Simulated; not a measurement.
Reactions of C$_{2}$H$_{7}$InO (`[CH3][In]([CH3])[OH]`).

Isolated molecules relaxed with PBE0-D4/def2-TZVP; ΔE leaves out vibrations. CCSD(T)/CBS is the MP2 limit (def2-TZVPP, def2-QZVPP) plus CCSD(T) − MP2 in def2-TZVPP, frozen cores. This one scheme is used for every species. DFT in def2-TZVPP. Elements past krypton have def2 core potentials. For Br, Ga, Ge, In outer-core shells are correlated without core-valence functions, which leaves a few kJ/mol of doubt a bond. Scalar relativity is left out up to krypton. Each species was taken in one conformer, which may not be the lowest. Close contacts that the SMILES don't draw, and that count in the energies: In···O 2.48 Å in `OC[CH2][InH2]`.

```
                                                                                                                                         reaction  CCSD(T)/CBS(def2) (kcal/mol)
                                                                              `[CH3][In]([CH3])[OH]` + `O=CCCl` → `[CH3][In]([OH])[Cl]` + `CCC=O`                             ?
                                                                                      `[CH3][In]([CH3])[OH]` + NH₃ → `[CH3][In]([NH2])[OH]` + CH₄                          -8.0
`[CH3][In]([CH3])[OH]` + `CC1=CC(C(F)(F)F)=[O+][Ga-]([CH3])([CH3])[O]1` → `CC1=CC(C(F)(F)F)=[O+][In-]([CH3])([CH3])[O]1` + `[CH3][Ga]([CH3])[OH]`                          -4.0
                                                                      `[CH3][In]([CH3])[OH]` + `COC(O)(F)F` → `[CH3][In]([OH])[F]` + `COC(C)(O)F`                         -20.5
                                                        `[CH3][In]([CH3])[OH]` + `B[C](=C)[AlH][F]` → `[CH3][In]([OH])[F]` + `B[C](=C)[AlH][CH3]`                             ?
                                                                                       `[CH3][In]([CH3])[OH]` + HBr → `[CH3][In]([OH])[Br]` + CH₄                         -40.9
                                                                                     `[CH3][In]([CH3])[OH]` + NH₃ → `[CH3][In]([CH3])[NH2]` + H₂O                             ?
                                                      `[CH3][In]([CH3])[OH]` + `[OH][Ge][O][SiH3]` → `[CH3][In]([OH])[OH]` + `[CH3][Ge][O][SiH3]`                          14.8
                                                     `[CH3][In]([CH3])[OH]` + `CB(N)[SiH2][SiH3]` → `[CH3][In]([CH3])[NH2]` + `CB(O)[SiH2][SiH3]`                           6.6
                                                                                                         `[CH3][In]([CH3])[OH]` → `OC[CH2][InH2]`                          35.3
```

Fill in the missing values. (Best estimate.)

The calculation gave: `[CH3][In]([CH3])[OH]` + `O=CCCl` → `[CH3][In]([OH])[Cl]` + `CCC=O`: -40.1 kcal/mol; `[CH3][In]([CH3])[OH]` + `B[C](=C)[AlH][F]` → `[CH3][In]([OH])[F]` + `B[C](=C)[AlH][CH3]`: +26.4 kcal/mol; `[CH3][In]([CH3])[OH]` + NH₃ → `[CH3][In]([CH3])[NH2]` + H₂O: +6.0 kcal/mol.

Largest T1 diagnostic: 0.016, for `[CH3][In]([OH])[F]`.

Wall-clock times of runs on species here (2 to 23 atoms): PBE0-D4/def2-TZVPP single point (25 runs), 0.2 to 6.5 s each on 2 to 11 threads, plus one NVIDIA H100 GPU for 3 of the runs; CCSD(T)/def2-QZVPP single point (4 runs), 1.4 to 10 s each on 2 threads; MP2/def2-QZVPP single point (21 runs), 2.9 to 26 s each on 2 to 11 threads, plus one NVIDIA H100 GPU for 5 of the runs; PBE0-D4/def2-TZVP relaxation (25 runs), 0.8 to 85 s each on 2 to 11 threads, plus one NVIDIA H100 GPU for 4 of the runs; CCSD(T)/def2-TZVPP single point (25 runs), 0.3 s to 7.2 min each on 2 to 11 threads, plus one NVIDIA H100 GPU for 5 of the runs; PBE0-D4/def2-TZVP vibrational analysis (19 runs), 0.8 s to 7.9 min each on 2 to 4 threads, plus one NVIDIA H100 GPU for one of the runs. They ran on various AMD EPYC, Arm Neoverse and Intel Xeon processors (where recorded). Some hosts and some GPUs were shared with other jobs. The program was a development build.
